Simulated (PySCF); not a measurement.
# Computed NMR parameters against published values

Atoms are numbered as in `[NH2:1][c:2]1[cH:3][cH:4][cH:5][n:6][cH:7]1`; H(Xn) means a hydrogen on atom n.

Published estimates (parent shift plus substituent increments) and measurements: δ 13C C2 145.1; C5 139.0; C7 137.9; C4 124.5; C3 121.5; δ 1H H(C7) 8.08; H(C5) 7.99; H(C4) 7.05; H(C3) 6.97 ppm (estimated from measurements, as parent shift plus tabulated substituent increment; solution, not stated per compound (mostly CDCl3 or CCl4); Pretsch, Buehlmann, Badertscher, Structure Determination of Organic Compounds, 4th ed. (2009)).

PySCF 2.14 calculation with PBE0-D3(BJ)/def2-SVP structure and σ from GIAO-KT2/pcSseg-2; a single conformation, non-relativistic Hamiltonian, one averaged value for each set of equivalent atoms, in vacuum.

Question: How close does the calculation come?

Answer: 
Reference values: estimated from measurements, as parent shift plus tabulated substituent increment (solution, not stated per compound (mostly CDCl3 or CCl4); Pretsch, Buehlmann, Badertscher, Structure Determination of Organic Compounds, 4th ed. (2009)).
```json
{"atoms": "C2", "quantity": "δ 13C", "reference": "145.1", "computed": "141.7", "computed, scaled": "143.5"}
{"atoms": "C5", "quantity": "δ 13C", "reference": "139.0", "computed": "137.1", "computed, scaled": "138.8"}
{"atoms": "C7", "quantity": "δ 13C", "reference": "137.9", "computed": "133.7", "computed, scaled": "135.2"}
{"atoms": "C4", "quantity": "δ 13C", "reference": "124.5", "computed": "121.9", "computed, scaled": "122.8"}
{"atoms": "C3", "quantity": "δ 13C", "reference": "121.5", "computed": "115.1", "computed, scaled": "115.7"}
{"atoms": "H(C7)", "quantity": "δ 1H", "reference": "8.08", "computed": "8.00", "computed, scaled": "–"}
{"atoms": "H(C5)", "quantity": "δ 1H", "reference": "7.99", "computed": "7.86", "computed, scaled": "–"}
{"atoms": "H(C4)", "quantity": "δ 1H", "reference": "7.05", "computed": "6.78", "computed, scaled": "–"}
{"atoms": "H(C3)", "quantity": "δ 1H", "reference": "6.97", "computed": "6.60", "computed, scaled": "–"}
```

Computed shifts are σ(ref) − σ with the named reference compound (TMS for H and C) calculated as an isolated molecule at the same level. The measured values may be among those fitted. Scaled to experiment by linear calibration (H and C: mostly CDCl3 data, vs TMS): 13C (scatter 2.6 ppm rms, 3.3 ppm with the 1 outlier that the fit left out). Occasional misses reach two or three times the rms, and more in compound classes unlike the fitted ones.

Question: How far are the unscaled 13C shifts from the references?

Answer: Mean signed difference -3.70 ppm, mean absolute 3.70 ppm over 5 comparisons; the largest is -6.4 ppm at C3 (aromatic CH).

Question: How far are the unscaled 1H shifts from the references?

Answer: Mean signed difference -0.21 ppm, mean absolute 0.21 ppm over 4 comparisons; the largest is -0.37 ppm at H(C3) (hydrogen on an aromatic CH).

Time and hardware: the KT2/pcSseg-2 NMR shielding run behind this (13 atoms in its input) took 61 s of wall time on one thread (processor not recorded).
